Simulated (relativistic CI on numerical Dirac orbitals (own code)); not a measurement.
Bh¹⁰⁴⁺: computed level list

Computed by Dirac-Coulomb-Breit CI, separate exchange-only KLI orbitals for each configuration, a model potential for QED, unscaled Slater integrals (own radial code, finite nucleus).

Configuration list (outside the closed core 1s2): 2s, 2p, 3s, 3p, 3d, 4s, 4p, 4d, 4f, 5s, 5p, 5d, 5f, 5g, 6s, 6p, 6d. Levels of other configurations are missing.

The lowest level is 2s 2S_1/2, with 100 % of that term; Hund's rules for 2s give 2S with J = 1/2, in agreement.

| No. | Configuration | Term | J | E (eV) | % | Lifetime (s) | jj configuration (%) |
| --- | --- | --- | --- | --- | --- | --- | --- |
| 1 | 2s | 2S | 1/2 | 0.0 | 100 |  | 2s (100) |
| 2 | 2p | 2P° | 1/2 | 331.2 | 100 | 6.26e-11 | 2p1/2 (100) |
| 3 | 2p | 2P° | 3/2 | 9407.8 | 100 | 1.89e-15 | 2p3/2 (100) |
| 4 | 3s | 2S | 1/2 | 28053.6 | 100 | 4.39e-16 | 3s (100) |
| 5 | 3p | 2P° | 1/2 | 28131.0 | 100 | 2.13e-16 | 3p1/2 (100) |
| 6 | 3p | 2P° | 3/2 | 30847.1 | 100 | 6.17e-16 | 3p3/2 (100) |
| 7 | 3d | 2D | 3/2 | 30853.3 | 100 | 1.03e-16 | 3d3/2 (100) |
| 8 | 3d | 2D | 5/2 | 31459.7 | 100 | 1.28e-16 | 3d5/2 (100) |
| 9 | 4s | 2S | 1/2 | 37407.9 | 100 | 6.98e-16 | 4s (100) |
| 10 | 4p | 2P° | 1/2 | 37437.1 | 100 | 3.82e-16 | 4p1/2 (100) |
| 11 | 4p | 2P° | 3/2 | 38562.0 | 100 | 9.35e-16 | 4p3/2 (100) |
| 12 | 4d | 2D | 3/2 | 38565.0 | 100 | 2.32e-16 | 4d3/2 (100) |
| 13 | 4f | 2F° | 5/2 | 38823.5 | 100 | 5.32e-16 | 4f5/2 (100) |
| 14 | 4d | 2D | 5/2 | 38824.0 | 100 | 2.93e-16 | 4d5/2 (100) |
| 15 | 4f | 2F° | 7/2 | 38944.1 | 100 | 5.73e-16 | 4f7/2 (100) |
| 16 | 5s | 2S | 1/2 | 41558.9 | 100 | 1.17e-15 | 5s (100) |
| 17 | 5p | 2P° | 1/2 | 41572.9 | 100 | 6.74e-16 | 5p1/2 (100) |
| 18 | 5p | 2P° | 3/2 | 42138.5 | 100 | 1.51e-15 | 5p3/2 (100) |
| 19 | 5d | 2D | 3/2 | 42140.1 | 100 | 4.42e-16 | 5d3/2 (100) |
| 20 | 5f | 2F° | 5/2 | 42272.7 | 100 | 1.01e-15 | 5f5/2 (100) |
| 21 | 5d | 2D | 5/2 | 42272.9 | 100 | 5.61e-16 | 5d5/2 (100) |
| 22 | 5g | 2G | 7/2 | 42334.7 | 100 | 1.82e-15 | 5g7/2 (100) |
| 23 | 5f | 2F° | 7/2 | 42334.8 | 100 | 1.09e-15 | 5f7/2 (100) |
| 24 | 5g | 2G | 9/2 | 42371.0 | 100 | 1.88e-15 | 5g9/2 (100) |
| 25 | 6s | 2S | 1/2 | 43744.2 | 100 | 1.88e-15 | 6s (100) |
| 26 | 6p | 2P° | 1/2 | 43752.0 | 100 | 1.11e-15 | 6p1/2 (100) |
| 27 | 6p | 2P° | 3/2 | 44074.4 | 100 | 2.37e-15 | 6p3/2 (100) |
| 28 | 6d | 2D | 3/2 | 44075.4 | 100 | 7.57e-16 | 6d3/2 (100) |
| 29 | 6d | 2D | 5/2 | 44152.1 | 100 | 9.59e-16 | 6d5/2 (100) |

Energies count from the lowest computed level; ° marks odd parity; lifetimes are radiative, by E1, M1, E2, M2 decay to levels of this space only. Filled j subshells are mostly left out of the jj labels.

The mean weight of the leading LS term, summed over parents, in these 29 levels is 100 %, and that of the leading jj configuration (from the same eigenvectors) 100 %.

At this charge energies of transitions that change n are usually good to better than 1 %, and those within a shell (Δn = 0) to a few per cent.

Time and hardware: the run behind this needed 1.3 s of wall time on one thread (processor not recorded).
